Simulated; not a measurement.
Th3+, 87 electrons, occupied as [Rn] 5f1.

Method: scalar-relativistic Kohn-Sham, PBE, spin-polarised, spherical densities, finite nucleus; open shells are filled with parallel spins first (spin-orbit coupling, left out, can overturn this in heavy ions); Fermi nuclear charge, rms radius 5.7848 fm; computed with a radial shooting solver on a logarithmic mesh with Libxc functionals.

Energy parts (hartree):
| part | energy |
|---|---|
| total | -26432.1564 |
| kinetic | 30775.4027 |
| electron-nucleus | -66569.6534 |
| Hartree | 9814.9936 |
| exchange-correlation | -452.8993 |

Orbitals (lengths in bohr, moments of r in powers of bohr; <r^-3> diverges for s and p1/2; r(max) is where P^2 peaks):
orbital  occ.  eigenvalue (hartree)  <r^-3>    r(max)
1s up       1             -4039.790       -  0.008453
1s down     1             -4039.791       -  0.008453
2s up       1             -749.7517       -   0.04996
2s down     1             -749.7517       -   0.04996
2p up       3             -628.0047   43280   0.04243
2p down     3             -628.0047   43280   0.04243
3s up       1             -188.4097       -    0.1412
3s down     1             -188.4071       -    0.1412
3p up       3             -154.3943   10410    0.1434
3p down     3             -154.3916   10410    0.1434
3d up       5             -123.7703    1179    0.1171
3d down     5             -123.7683    1179    0.1171
4s up       1             -47.85592       -    0.3150
4s down     1             -47.85419       -    0.3150
4p up       3             -36.72729    2701    0.3356
4p down     3             -36.72587    2701    0.3356
4d up       5             -25.15069   277.6    0.3390
4d down     5             -25.14918   277.6    0.3390
4f up       7             -12.75580   61.15    0.2963
4f down     7             -12.75334   61.15    0.2963
5s up       1             -11.04858       -    0.6601
5s down     1             -11.03966       -    0.6600
5p up       3              -7.66217   615.9    0.7330
5p down     3              -7.64961   617.2    0.7327
5d up       5              -4.01043   50.49    0.8353
5d down     5              -3.99322   50.66    0.8347
5f up       1              -0.84363   4.291     1.166
5f down     0              -0.82357   4.272     1.165
6s up       1              -2.40182       -     1.420
6s down     1              -2.38008       -     1.421
6p up       3              -1.58387   102.4     1.687
6p down     3              -1.56544   101.5     1.689

The highest occupied level is 5f up at -22.956 eV. The electron density at the nucleus is 5.728e+06 e/bohr^3 (large components only). The spin density at the nucleus is -3.681 e/bohr^3 (1s 0.010, 2s -0.148, 3s -1.445, 4s 1.436, 5s -7.346, 6s 3.811). Spin moment in Bohr magnetons: 1. Summed over all electrons, <r^2> = 52.33 bohr^2, which gives a Langevin (diamagnetic) susceptibility term of -41.4 x 10^-6 cm^3/mol. For comparison, the ionisation energy in NIST's Atomic Spectra Database is 28.65 eV (measured). In exact Kohn-Sham theory the highest level is minus the ionisation energy, but local and semilocal functionals leave it too shallow, through self-interaction and a potential that decays too fast; potentials with the right tail come closer.

Time and hardware: the run behind this needed 0.41 s (wall time) on one thread (processor not recorded).
